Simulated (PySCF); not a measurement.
C3H6BN3, SMILES C#C/C=N/B(N)N. Atoms are numbered in the order given.

```xyz
13

C      3.5029     0.2983     0.1051
C      2.2999     0.2176     0.2441
C      0.8789     0.1281     0.4767
N      0.0293    -0.0140    -0.4552
B     -1.4110    -0.1352    -0.2180
N     -1.9056    -1.3125     0.4056
N     -2.2491     0.9304    -0.6329
H      4.5652     0.3682    -0.0361
H      0.5960     0.1949     1.5500
H     -2.8888    -1.5483     0.4497
H     -1.2962    -2.0926     0.6117
H     -1.8782     1.7345    -1.1203
H     -3.2559     0.9280    -0.5433
```

Geometry: B3LYP-D3(BJ)/def2-SVP. The structure was generated by enumeration; whether it is a known compound was not checked. The values are those of a single conformer.

Two levels are set side by side: PBE/pcSseg-1 (PySCF) and HF/pcSseg-1 (PySCF). GIAO shifts against BF3 (¹¹B), NH3 (¹⁵N), TMS (¹H), TMS (¹³C) at the same level; non-relativistic, no solvent, atoms listed together averaged. Differences are taken from unrounded values.

| quantity | HF |
|---|---|
| δ(¹³C) of C1 (ppm) | 90.1 |
| δ(¹³C) of C2 (ppm) | 80.2 |
| δ(¹³C) of C3 (ppm) | 153.6 |
| δ(¹⁵N) of N4 (ppm) | 459.5 |
| δ(¹¹B) of B5 (ppm) | 17.9 |
| δ(¹H) of H8 (ppm) | 3.80 |
| δ(¹H) of H9 (ppm) | 7.75 |

What does PBE give, and how far is it from HF? (Estimate from the structure and the level; the computed values follow.)


```json
[
 {"quantity": "δ(¹³C) of C1 (ppm)", "PBE": "84.9", "PBE minus HF": "-5.2"},
 {"quantity": "δ(¹³C) of C2 (ppm)", "PBE": "89.7", "PBE minus HF": "9.5"},
 {"quantity": "δ(¹³C) of C3 (ppm)", "PBE": "150.8", "PBE minus HF": "-2.9"},
 {"quantity": "δ(¹⁵N) of N4 (ppm)", "PBE": "447.1", "PBE minus HF": "-12.4"},
 {"quantity": "δ(¹¹B) of B5 (ppm)", "PBE": "13.3", "PBE minus HF": "-4.7"},
 {"quantity": "δ(¹H) of H8 (ppm)", "PBE": "3.13", "PBE minus HF": "-0.67"},
 {"quantity": "δ(¹H) of H9 (ppm)", "PBE": "8.39", "PBE minus HF": "0.64"}
]
```

Rough cost on one machine, each run with all the roots and properties that it gave: HF against PBE within a factor of 2.
